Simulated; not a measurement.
C+, configuration [He] 2s2 2p1 (the NIST ground configuration). All-electron calculation, scalar-relativistic Kohn-Sham, MS2 meta-GGA, spin-polarised, spherical densities, finite nucleus; open shells are filled with parallel spins first; meta-GGA in the generalised Kohn-Sham scheme; Fermi nuclear charge, rms radius 2.4702 fm. Program: a radial shooting solver on a logarithmic mesh with Libxc functionals.

Unscreened Slater integrals over Kohn-Sham orbitals (cm^-1). They are taken over the spin-up orbitals.

| integral | value |
|---|---|
| F0(2p,2p) | 134840 |
| F2(2p,2p) | 62278 |
| F0(2p,2s) | 135750 |
| G1(2p,2s) | 84224 |
| F0(2p,1s) | 190430 |
| G1(2p,1s) | 19288 |
| F0(2s,2s) | 137490 |
| F0(2s,1s) | 192890 |
| G0(2s,1s) | 14165 |
| F0(1s,1s) | 767760 |

Derived for the open shells (J is the average intra-shell exchange parameter used in DFT+U). 2p: J = F2/5 = 12460 cm^-1.

Cost: the run behind this needed 0.15 s on one thread (processor not recorded).
